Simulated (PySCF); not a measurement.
**Structure from NMR data**

The spectra below were simulated for a compound C₄H₉NO₂Si₂.

1H NMR (500 MHz, computed): δ 8.33 (s, 1H), 5.12 (s, 3H), 4.84 (q, 2H), 0.59 (t, 3H).

13C{1H} NMR (computed): δ 155.5, 153.9, 145.2, -9.6.

All values are calculated (PySCF 2.14): GFN2-xTB geometry, PBE0/pcSseg-1 with gauge-including orbitals. One conformer, relativity neglected, no solvent, one averaged value for each set of equivalent atoms.

Scale: 1H (σ = 31.72 ppm), 13C (σ = 186.93 ppm) against TMS (reference shieldings calculated alike).

Task: Which candidate is it?
A. C=C[Si@@](O)(C=O)[SiH2]N=C
B. O[Si@H](O[SiH3])n1cccc1
C. C=C[C@@H](O[SiH3])O[SiH2]C#N
D. C[SiH2]c1nocc1O[SiH3]
E. [SiH3]Cc1nocc1O[SiH3]
F. [SiH3]OCc1cnoc1[SiH3]

Result: D. 

1. Rings plus π bonds: 3 (1 ring in the answer).
2. 4 carbon signals for 4 carbons: no two carbons are equivalent.
3. Carbon types of the structure: 2 × C, 1 × CH, 1 × CH3, leaving 5 H on heteroatoms.
4. δC 155.5: substituted aromatic carbon next to a ring nitrogen.
5. δC 153.9: aromatic carbon bearing oxygen; σ withdrawal by the attached heteroatom moves it downfield of the ring CH carbons.
6. δC 145.2: aromatic CH next to the ring oxygen.
7. δH 8.33: hydrogen on an aromatic CH next to the ring oxygen; it sits in the deshielding region of the aromatic ring current.
8. δH 0.59: hydrogen on a methyl carbon bonded to Si; an electropositive neighbour shields it, as in TMS itself.

The others: [SiH3]Cc1nocc1O[SiH3] has carbons computed at 159.1, 147.1, 146.3, 7.5, with a different DEPT pattern; [SiH3]OCc1cnoc1[SiH3] has carbons computed at 171.1, 148.8, 136.5, 64.3, with a different DEPT pattern; O[Si@H](O[SiH3])n1cccc1 would give 2 carbon signals, not 4; C=C[Si@@](O)(C=O)[SiH2]N=C would give 8 signals for carbon-bound and other non-exchanging H, not 4; C=C[C@@H](O[SiH3])O[SiH2]C#N would give 7 signals for carbon-bound and other non-exchanging H, not 4.

Shifts are as computed. Against solution values, carbons near 30 ppm lie about +3 ppm off and those near 130 ppm about +5 ppm. Of 1309 compounds with measured shifts, 239 miss one by over three times the rms of a fit or turn the order of signals round; such compounds aren't used in these exercises. No couplings were computed; multiplicities are counted from neighbouring protons, with m where these are inequivalent, close in shift, in a saturated or five-membered ring or joined by F or P, and br s for small geminal =CH2 splittings.

Run times: 6 timed runs behind this (PBE0/pcSseg-1 NMR shielding; inputs of 18 atoms) took 30 to 79 s of wall time each (median 72 s), on one thread of various Arm Neoverse and Intel Xeon processors. The hosts were shared, so the times are rough.
